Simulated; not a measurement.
Reactions of CH8N2SSi (`NC(S)N[SiH3]`).

Isolated molecules relaxed with PBE0-D4/def2-TZVP; ΔE leaves out vibrations. CCSD(T)/CBS adds triple-zeta CCSD(T) − MP2 to the extrapolated MP2 energy (def2 sets, frozen cores). This one scheme is used for every species. Functionals use def2-TZVPP. Elements past krypton have def2 core potentials. For Ge, Se, Sn outer-core shells are correlated without core-valence functions, which leaves a few kJ/mol of doubt a bond. Scalar relativity is left out up to krypton. Each species was taken in one conformer, which may not be the lowest.

```tsv
reaction	PBE-D4 (kJ/mol)	CCSD(T)/CBS(def2) (kJ/mol)
`NC(S)N[SiH3]` + `[OH][Al]([OH])[F]` → `[OH][Al]([F])[O][SiH3]` + `NC(N)S`	-48	-58
`NC(S)N[SiH3]` + `[NH2][Ge][OH]` → `[NH2][Ge][O][SiH3]` + `NC(N)S`	-49	-57
`NC(S)N[SiH3]` + `C=O` → `NC(S)C=O` + `N[SiH3]`	-39	-41
`NC(S)N[SiH3]` + `CO[SiH](O)O` → `CO[SiH](O)O[SiH3]` + `NC(N)S`	-46	-54
`NC(S)N[SiH3]` + `[SiH3]C[SeH]` → `[SiH3]C[Se][SiH3]` + `NC(N)S`	-17	-10
`NC(S)N[SiH3]` + `[SiH3][O][SnH3]` → `[SiH3][SiH2][O][SnH3]` + `NC(N)S`	33	52
`NC(S)N[SiH3]` + `[OH][Sn]([F])([F])[F]` → `[F][Sn]([F])([F])[O][SiH3]` + `NC(N)S`	-36	-50
`NC(S)N[SiH3]` + NH₃ → `NC(N)S` + `N[SiH3]`	8	8
```

Largest T1 diagnostic: 0.015, for `C=O`.

Wall-clock times of runs on species here: CCSD(T)/def2-TZVPP single point (18 runs), 1 s to 5.3 min each. They ran on 2 to 8 threads of various AMD EPYC and Arm Neoverse processors (where recorded), plus one NVIDIA H100 GPU for one of the runs. Some shared hosts and GPUs; development build.
